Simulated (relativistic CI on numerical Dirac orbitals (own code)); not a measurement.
# What each ingredient does to the levels of Th8+

Base calculation: Dirac-Coulomb-Breit CI, separate exchange-only KLI orbitals for each configuration, model QED (radiative potential, 1s self-energy scaled to tabulated hydrogen-like ionisation energies), unscaled Slater integrals.

Configuration list (outside the closed core [Xe] 4f14): 5d10.6s2.6p2, 5d10.6s.6p3, 5d10.6s2.6p.5f, 5d10.6s2.6p.6d, 5d10.6p4, 5d10.6s.6p2.6d, 5d10.6s2.5f.6d, 5d10.6s2.6p.6f, 5d10.6s2.6p.7s, 5d10.6s.6p2.5f, 5d10.6s2.5f.7s, 5d10.6s.6p.5f2, 5d10.6s2.6p.6g, 5d10.6s2.6p.7p, 5d10.6s.6p2.6f, 5d10.6p3.5f, 5d9.6s2.6p2.5f, 5d10.6s2.5f.5g, 5d10.6p3.6d, 5d10.6s.6p2.6g, 5d10.6s2.6p.7d, 5d10.6s.6p.6d2, 5d10.6s2.6p.5g, 5d10.6s.6p2.7s, 5d10.6s2.6d.6f, 5d10.6s2.5f2, 5d10.6s.5f2.6d, 5d10.6s2.6d2, 5d10.6s.6d3, 5d10.6p2.5f2, 5d10.6p.5f3, 5d10.6p.5f2.6d, 5d10.6p.5f2.6f, 5d10.6p.5f2.7s, 5d10.6p2.6d2, 5d10.6p.5f.6d2, 5d10.6p.6d3, 5d10.6p.6d2.6f, 5d10.6p.6d2.7s, 5d10.6s2.6f2, 5d10.6s.6d.6f2, 5d10.6s2.6d.7s, 5d10.6s.6d2.7s, 5d10.6s.6p.5f.6d, 5d10.6s.5f.6d2, 5d10.6s.5f.6d.6f, 5d10.6s.5f.6d.7s, 5d10.6s2.5f.6f, 5d10.6s2.5g2, 5d10.6s.5g2.6d, 5d10.6s2.7s2, 5d10.6s.6d.7s2, 5d10.6s.6p.5f.7s, 5d10.6s.5f2.7s, 5d10.6p.5f.6d.7s, 5d10.6s.5f.6f.7s, 5d10.6s.5f.7s2. Double excitations out of closed p, d and f shells are left out; levels of such configurations are missing from the list, as are those of other unlisted configurations, and high levels can miss mixing partners. These lack a partner that the ground configuration has and come out too high: 5d9.6s2.6p2.5f, 5d10.6s.6p2.6f, 5d10.6s.6p2.6g, 5d10.6s2.6p.6g, 5d10.6s2.6p.7p.

The lowest level and the first level of each name with at least 55 % of one term (blank where a level has no safe partner in the second run):

```csv
Level,Base (cm⁻¹),Shift (cm⁻¹)
5d10.6s2.6p2 3P_0,0.0,0.0
5d10.6s2.6p2 3P_1,72422.0,-72422.0
5d10.6s2.6p2 1D_2,79839.8,
5d10.6s2.6p2 3P_2,157851.7,
5d10.6s2.6p2 1S_0,178424.8,-146964.7
5d10.6s2.6p.5f 3G_3,179137.4,
5d10.6s2.6p.5f 3F_2,190717.4,-132051.2
5d10.6s2.6p.5f 3F_4,262887.3,
5d10.6s2.6p.5f 3G_5,267375.4,-203423.5
5d10.6s2.6p.5f 3D_1,271952.5,-199839.8
5d10.6s2.6p.5f 1G_4,276862.1,-198262.4
5d10.6s2.6p.6d 3F°_2,279971.1,-77381.9
5d10.6s2.6p.5f 1D_2,284785.2,-198457.3
5d10.6s.6p3 3D°_3,289421.3,-176492.3
```

At this charge configurations can still be misplaced by up to about 7 % of their energy. Levels and lines within the n = 5 or 6 shells can be off by up to 10 % or somewhat more, and those that change n by about 2 %, since core polarisation is missing. Levels that differ in their count of f electrons can be misplaced by several ten thousand cm⁻¹, since the correlation energy of f electrons is missing or only estimated; rates across such gaps can be off by orders of magnitude.

(1) One thing was changed in a second run, which moved the levels as shown. Which?
A. non-relativistic limit
B. configuration mixing switched off
C. QED terms removed
D. Breit term removed
E. valence Slater integrals scaled by 0.9

## Answers

(1) A. Non-relativistic limit. Without relativity the fine structure collapses and s electrons lose their extra binding.

LS names give the leading component of a level, which can be under half, so a name can repeat, a term be missing and a line seem to break the LS rules.

Timing: of two timed runs behind this, the shorter took 12 s of wall time and the longer 18 s, on one thread of Arm Neoverse N1. The hosts were shared, so the times are rough.
